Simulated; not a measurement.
Gas-phase electronic energies from the program, PBE0-D4/def2-TZVP geometries. CCSD(T)/CBS is the MP2 limit (def2-TZVPP, def2-QZVPP) plus CCSD(T) − MP2 in def2-TZVPP, frozen cores. Functionals use def2-TZVPP. B3LYP here is the variant with VWN-RPA as its local correlation; programs differ in this. HSE06 is defined as in plane-wave codes. For Ga outer-core shells are correlated without core-valence functions, which leaves a few kJ/mol of doubt a bond. Scalar relativity is left out up to krypton. One conformer a species, not always the lowest.

`C=[CH][Ga]([F])[F]` + `OC1CC1` → `[OH][Ga]([F])[F]` + `C=CC1CC1`  (formal exchange of groups at a Ga–C bond)

| level | ΔE (kJ/mol) | difference from CCSD(T)/CBS |
| --- | --- | --- |
| PBE-D4 | -94.4 | 6.1 |
| revPBE-D4 | -97.1 | 3.4 |
| BLYP-D4 | -94.8 | 5.7 |
| B97M-V | -104.2 | -3.7 |
| PBE0-D4 | -96.1 | 4.4 |
| B3LYP-D4 | -95.7 | 4.8 |
| r2SCANh-D4 | -101.9 | -1.4 |
| r2SCAN0-D4 | -101.7 | -1.2 |
| HSE06-D4 | -96.3 | 4.2 |
| BHLYP-D4 | -97.2 | 3.3 |
| CAM-B3LYP-D4 | -95.9 | 4.6 |
| ωB97X-V | -96.0 | 4.5 |
| ωB97M-V | -94.6 | 5.9 |
| B2PLYP | -103.0 | -2.5 |
| PBE-QIDH | -105.4 | -4.9 |
| revPBE | -92.6 | 7.9 |
| r2SCAN | -101.6 | -1.1 |
| PBE0 | -95.2 | 5.3 |
| B3LYP | -94.3 | 6.2 |
| r2SCANh | -101.3 | -0.8 |
| r2SCAN0 | -101.1 | -0.6 |
| HSE06 | -95.5 | 5.0 |
| BHLYP | -97.2 | 3.3 |
| LC-ωPBE | -96.1 | 4.4 |
| RPA@PBE/def2-TZVPP | -98.5 | 2.0 |
| HF/def2-SVP | -91.1 | 9.4 |
| MP2/def2-SVP | -116.6 | -16.1 |
| CCSD/def2-SVP | -104.3 | -3.8 |
| CCSD(T)/def2-SVP | -105.1 | -4.6 |
| HF/def2-TZVPP | -99.7 | 0.8 |
| MP2/def2-TZVPP | -115.9 | -15.4 |
| SCS-MP2/def2-TZVPP | -112.0 | -11.5 |
| CCSD/def2-TZVPP | -103.6 | -3.1 |
| CCSD(T)/def2-TZVPP | -104.7 | -4.2 |
| HF/def2-QZVPP | -101.7 | -1.2 |
| MP2/def2-QZVPP | -114.2 | -13.7 |
| SCS-MP2/def2-QZVPP | -110.9 | -10.4 |
| HF/CBS(def2) | -102.0 | -1.5 |
| MP2/CBS(def2) | -111.7 | -11.2 |
| CCSD/CBS(def2) | -99.4 | 1.1 |
| CCSD(T)/CBS | -100.5 | 0 |

Largest T1 diagnostic among the species: 0.015.

At CCSD(T), def2-SVP lies −4.6 kJ/mol from the extrapolated value and def2-TZVPP −4.2 kJ/mol. Leaving LDA and LC-ωPBE aside and taking each functional with its dispersion term where it has one, the values spread over 11.0 kJ/mol, from PBE-QIDH to PBE-D4. In def2-TZVPP, CCSD(T) changes the Hartree–Fock value by −5.0 kJ/mol (the triples alone add −1.0 kJ/mol) and MP2 changes it by −16.3 kJ/mol.

CCSD(T)/CBS has its own doubt, a few kJ/mol and more with outer-core shells, so smaller differences from it don't rank the levels.

Wall times of runs on species here (5 to 13 atoms): BLYP-D4/def2-TZVPP single point (4 runs), 0.9 to 2.4 s each; PBE-D4/def2-TZVPP single point (4 runs), 1.1 to 3.2 s each; r2SCAN0-D4/def2-TZVPP single point (4 runs), 1.9 to 4 s each; r2SCANh-D4/def2-TZVPP single point (4 runs), 2 to 4 s each; MP2/def2-QZVPP single point (4 runs), 6.5 to 26 s each; PBE0-D4/def2-TZVP vibrational analysis (4 runs), 33 s to 3 min each. They ran on 4 threads of various Arm Neoverse and Intel Xeon processors. The hosts were shared with other jobs. The program was a development build.
